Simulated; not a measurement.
Neutral flerovium, 114 electrons, occupied as [Rn] 5f14 6d10 7s2 7p1.75 7d0.25 (fractional occupations, a model configuration). Calculated with a radial shooting solver on a logarithmic mesh with Libxc functionals: scalar-relativistic Kohn-Sham, LDA (Slater exchange, Perdew-Wang correlation), spin-polarised, spherical densities, finite nucleus; open shells are filled with parallel spins first (spin-orbit coupling, left out, can overturn this in heavy ions); Fermi nuclear charge, rms radius 6.1 fm (estimated from 0.836 A^(1/3) + 0.57 fm).

X-ray form factor f0, the Fourier transform of the density (f0(0) = 114):

sin(theta)/lambda (1/angstrom),f0 (electrons)
0.05,112.214
0.1,108.297
0.15,103.205
0.2,97.751
0.25,92.347
0.3,87.205
0.4,78.015
0.5,70.275
0.6,63.739
0.8,53.349
1,45.583
1.25,38.497
1.5,33.311
2,25.561

Run time: the run behind this took 0.45 s (wall time) on one thread (processor not recorded).
